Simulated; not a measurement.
Relaxation of C3H7BFN (13 atoms, charge 0, multiplicity 1), to a largest force component of 0.015 eV/Å in at most 40 steps.

Method: RKS B3LYP-D4/STO-3G.

```xyz
13
Properties=species:S:1:pos:R:3
B -1.210 -1.083 -0.112
C -0.017 -0.079 -0.420
C 1.263 -0.824 -0.167
F 0.025 0.304 -1.757
C -0.095 1.153 0.420
N -1.000 2.062 0.215
H -1.356 -2.042 -0.727
H -2.011 -0.753 0.707
H 1.363 -1.136 0.950
H 2.165 -0.164 -0.348
H 1.363 -1.719 -0.789
H 0.635 1.325 1.261
H -1.105 2.921 0.782
```

**Question.** Where does it end, and by what steps?

**Answer.** It converged. Limits of this set-up: minimal basis. After 32 steps the energy has fallen by 0.979 eV; H7 moved furthest, 1.54 Å.

| step | energy less start (eV) | largest force component (eV/Å) | accepted |
| --- | --- | --- | --- |
| 0 | 0.0000 | 4.046 | yes |
| 2 | -0.7396 | 1.021 | yes |
| 4 | -0.7846 | 0.766 | yes |
| 6 | -0.8419 | 0.170 | yes |
| 8 | -0.8672 | 0.310 | yes |
| 10 | -0.8483 | 0.517 | no |
| 12 | -0.9154 | 0.152 | yes |
| 14 | -0.9335 | 0.387 | yes |
| 16 | -0.9501 | 0.514 | no |
| 18 | -0.9658 | 0.080 | yes |
| 20 | -0.9690 | 0.133 | yes |
| 22 | -0.9726 | 0.055 | yes |
| 24 | -0.9756 | 0.060 | yes |
| 26 | -0.9765 | 0.139 | yes |
| 28 | -0.9767 | 0.190 | no |
| 30 | -0.9788 | 0.063 | yes |
| 32 | -0.9792 | 0.012 | yes |

```xyz
13
Properties=species:S:1:pos:R:3
B -1.250 -0.839 -0.074
C 0.111 -0.198 -0.558
C 1.453 -0.851 -0.065
F 0.205 0.150 -1.922
C -0.223 1.079 0.334
N -1.185 1.892 -0.065
H -2.206 -0.758 -0.746
H -1.310 -1.314 0.997
H 1.396 -1.075 1.010
H 2.303 -0.174 -0.247
H 1.632 -1.790 -0.611
H 0.351 1.174 1.281
H -1.256 2.669 0.682
```

Run time: 100 s on 1 thread of Arm Neoverse V2, on a shared host, peak memory 0.14 GiB.
